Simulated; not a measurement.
Reaction (substitution at a C–C bond): `CC(F)[BH][AlH2]` + `C#CN` → `C#CNC` + `FC[BH][AlH2]`

Isolated molecules relaxed with PBE0-D4/def2-TZVP; ΔE leaves out vibrations. CCSD(T)/CBS adds triple-zeta CCSD(T) − MP2 to the extrapolated MP2 energy (def2 sets, frozen cores). This one scheme is used for every species. DFT in def2-TZVPP. B3LYP here is the variant with VWN-RPA as its local correlation; programs differ in this. Each species was taken in one conformer, which may not be the lowest. Close contacts that the SMILES don't draw, and that count in the energies: Al···F 2.07 Å in `CC(F)[BH][AlH2]`; Al···F 2.14 Å in `FC[BH][AlH2]`.

`CC(F)[BH][AlH2]`:

Z-matrix (Å, degrees):
```
C
C 1 1.506
H 1 1.092 2 111.6
H 1 1.092 2 108.5 3 -119.3
H 1 1.091 2 111.1 3 121.4
F 2 1.511 1 105.9 3 -69.6
B 2 1.560 1 117.7 3 45.3
H 2 1.095 1 111.9 3 -179.9
Al 6 2.068 2 95.0 1 122.1
H 7 1.193 2 119.3 1 65.8
H 9 1.593 6 103.8 2 119.5
H 9 1.594 6 103.2 2 -114.9
```

`C#CN`:

Cartesian coordinates in Å:
```
C 1.020 -0.194 1.005
C 0.128 -0.018 0.220
N -0.910 0.193 -0.607
H 1.812 -0.350 1.696
H -0.816 0.993 -1.214
H -1.234 -0.625 -1.101
```

`C#CNC`:

```xyz
9

C    -2.096   -0.513    0.445
C    -0.893   -0.460    0.452
N     0.440   -0.349    0.481
C     1.069    0.587   -0.435
H    -3.157   -0.564    0.455
H     0.925   -1.227    0.582
H     2.134    0.641   -0.208
H     0.637    1.576   -0.284
H     0.941    0.309   -1.488
```

`FC[BH][AlH2]`:

Z-matrix (Å, degrees):
```
C
B 1 1.552
F 1 1.475 2 105.5
H 1 1.094 2 115.9 3 115.3
H 1 1.094 2 115.9 3 -115.2
Al 2 2.127 1 91.9 3 0.0
H 2 1.193 1 120.1 3 -180.0
H 6 1.592 2 119.8 1 93.2
H 6 1.592 2 119.9 1 -93.3
```

Q: Is it downhill or uphill in electronic energy at CCSD(T)/CBS, and by how much? (Estimate.)

A: the program gave: Uphill: ΔE = +45.7 kJ/mol.

Q: What do these levels give: B3LYP-D4, BHLYP-D4, CAM-B3LYP-D4, PBE-QIDH, PBE0, B3LYP, CAM-B3LYP, RPA@PBE/def2-TZVPP, MP2/def2-TZVPP, CCSD/def2-TZVPP, CCSD(T)/def2-TZVPP, HF/CBS(def2)? (Best estimate.)

A: Computed: B3LYP-D4 40.8, BHLYP-D4 41.8, CAM-B3LYP-D4 41.5, PBE-QIDH 43.7, PBE0 41.3, B3LYP 38.2, CAM-B3LYP 39.9, RPA@PBE/def2-TZVPP 41.0, MP2/def2-TZVPP 44.4, CCSD/def2-TZVPP 43.5, CCSD(T)/def2-TZVPP 44.2, HF/CBS(def2) 38.0 kJ/mol.

Q: What do rigid-rotor, harmonic-oscillator terms from PBE0-D4/def2-TZVP frequencies (298.15 K, 1 bar) make of the CCSD(T)/CBS value? (Estimate.)

A: Computed: ΔZPE = +1.2 kJ/mol, ΔH = +46.2 kJ/mol, ΔS = 6 J/(mol·K), ΔG = +44.5 kJ/mol.

Largest T1 diagnostic among the species: 0.013.

At CCSD(T), def2-SVP lies −5.0 kJ/mol from the extrapolated value and def2-TZVPP −1.4 kJ/mol. Leaving LDA and LC-ωPBE aside and taking each functional with its dispersion term where it has one, the values, not all of them listed here, spread over 6.1 kJ/mol, from BLYP-D4 to B97M-V. LDA lies +3.4 kJ/mol from PBE without D4. In def2-TZVPP, CCSD(T) changes the Hartree–Fock value by +6.0 kJ/mol (the triples alone add +0.7 kJ/mol) and MP2 changes it by +6.2 kJ/mol.

Wall times of runs on species here (6 to 12 atoms): BLYP-D4/def2-TZVPP single point (4 runs), 0.5 to 2.8 s each; PBE0-D4/def2-TZVPP single point (4 runs), 0.6 to 3.6 s each; CAM-B3LYP-D4/def2-TZVPP single point (4 runs), 0.65 to 4.3 s each; B3LYP-D4/def2-TZVPP single point (4 runs), 0.75 to 6 s each; PBE0-D4/def2-TZVP relaxation (4 runs), 4.1 to 31 s each; PBE0-D4/def2-TZVP vibrational analysis (4 runs), 15 s to 3.3 min each. They ran on 2 to 4 threads of AMD EPYC 7B13 or AMD EPYC 7R13 (where recorded). Some hosts were shared with other jobs. The program was a development build.
